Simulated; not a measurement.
A set of 12 reactions (redistribution), with CCSD(T)/CBS values in kJ/mol:

| reaction | ΔE |
| --- | --- |
| `COB(O)F` + `[OH][Al]1[CH2][NH]1` → `OB(O)F` + `C[O][Al]1[CH2][NH]1` | 7.0 |
| `BC[SiH](C)Cl` + `C[SiH2]BN` → `C[SiH2][SiH](C)Cl` + `BCBN` | -10.9 |
| `[F][Al]([Cl])[GeH3]` + `NCS[SiH3]` → `NC[S][GeH3]` + `[F][Al]([SiH3])[Cl]` | 22.2 |
| `C[Si](C)(C)[CH2][Ga]([F])[Cl]` + `OBCl` → `[OH][Ga]([F])[Cl]` + `C[Si](C)(C)CBCl` | 90.5 |
| `O[SiH2]BO[SiH3]` + `O=C[CH2][ZnH]` → `O[SiH2][CH2][ZnH]` + `O=CBO[SiH3]` | -54.6 |
| `COB(N)O` + `[Cl][InH2]` → `NBO` + `C[O][InH][Cl]` | 76.2 |
| `[F][Al]([Cl])[GeH3]` + `C[O][GeH2][OH]` → `C[O][Al]([F])[Cl]` + `[OH][GeH2][GeH3]` | -83.4 |
| `[F][Ge]([F])([F])[Cl]` + `N#[C][SnH3]` → `N#[C][Ge]([F])([F])[Cl]` + `[F][SnH3]` | 33.1 |
| `N=[CH][GeH2][SH]` + `O[SiH2]C1=NC1` → `[SH][GeH2][C]1=NC1` + `N=C[SiH2]O` | -1.6 |
| `[SiH3][SiH2][GeH2][GeH2][SiH2][GeH3]` + `[SiH3][SiH2][SiH2][SiH2][GeH3]` → `[SiH3][SiH2][SiH2][GeH2][SiH2][GeH3]` + `[SiH3][SiH2][GeH2][SiH2][GeH3]` | 0.0 |
| `COB(N)O[SiH3]` + `CB(C)N` → `CB(N)[SiH3]` + `COB(N)OC` | 205.8 |
| `O[SiH](F)[SiH2]Br` + `F[SiH2]NC[SiH3]` → `O[SiH](F)N[SiH2]F` + `[SiH3]C[SiH2]Br` | -202.7 |

Program: an electronic-structure code. Geometries: PBE0-D4/def2-TZVP. ΔE: electronic, gas phase. CCSD(T)/CBS is the MP2 limit (def2-TZVPP, def2-QZVPP) plus CCSD(T) − MP2 in def2-TZVPP, frozen cores. This one scheme is used for every species. Functionals use def2-TZVPP. B3LYP here is the variant with VWN-RPA as its local correlation; programs differ in this. Elements past krypton have def2 core potentials. For Br, Ga, Ge, In, Sn outer-core shells are correlated without core-valence functions, which leaves a few kJ/mol of doubt a bond. Scalar relativity is left out up to krypton. Each species was taken in one conformer, which may not be the lowest.

Q: Give the mean, mean absolute and largest difference (level minus CCSD(T)/CBS, kJ/mol) for: B3LYP-D4, ωB97M-V, B2PLYP, PBE, r2SCAN, PBE0, B3LYP, HF/def2-TZVPP, MP2/def2-TZVPP, CCSD/def2-TZVPP, CCSD(T)/def2-TZVPP, HF/def2-QZVPP, MP2/def2-QZVPP, CCSD/CBS(def2). (Best estimate.)

A: the program gave:
```
             level  mean  mean absolute  largest
          B3LYP-D4   1.3            5.2     15.9
           ωB97M-V   0.8            2.1     12.7
            B2PLYP   0.7            2.3      9.4
               PBE   1.4            8.9     30.6
            r2SCAN   0.6            3.6      9.8
              PBE0   2.0            6.6     17.4
             B3LYP   1.9            5.3     18.8
     HF/def2-TZVPP   3.3            8.6     25.4
    MP2/def2-TZVPP  -0.4            4.0    -12.2
   CCSD/def2-TZVPP   1.0            3.4     11.7
CCSD(T)/def2-TZVPP   0.4            2.9      7.7
     HF/def2-QZVPP   3.2            8.9     24.2
    MP2/def2-QZVPP  -0.7            3.6    -12.6
    CCSD/CBS(def2)   0.6            1.5      4.6
```

The largest T1 diagnostic in the set is 0.016, for `O=C[CH2][ZnH]` (customary mark 0.02).

CCSD(T)/CBS is a level of theory with its own doubt, and the functionals carry their triple-zeta basis error, so these figures describe this set and don't rank the functionals.

Wall times of runs on species here (4 to 20 atoms): PBE0-D4/def2-TZVPP single point (47 runs), 0.8 to 7 s each on 2 to 8 threads, plus one NVIDIA H100 GPU for 9 of the runs; B97M-V/def2-TZVPP single point (35 runs), 2.2 to 17 s each on 2 to 8 threads, plus one NVIDIA H100 GPU for 7 of the runs; CCSD(T)/def2-QZVPP single point (3 runs), 6.5 s to 4.8 min each on 2 to 4 threads, plus one NVIDIA H100 GPU for one of the runs; MP2/def2-QZVPP single point (42 runs), 3.1 to 40 s each on 2 to 8 threads, plus one NVIDIA H100 GPU for 9 of the runs; PBE0-D4/def2-TZVP relaxation (47 runs), 4 s to 3.6 min each on 2 to 8 threads, plus one NVIDIA H100 GPU for 10 of the runs; PBE0-D4/def2-TZVP vibrational analysis (28 runs), 5.5 s to 3.9 min each on 2 to 8 threads, plus one NVIDIA H100 GPU for one of the runs. They ran on various AMD EPYC, Arm Neoverse and Intel Xeon processors (where recorded). Some hosts and some GPUs were shared, and the program was a development build.
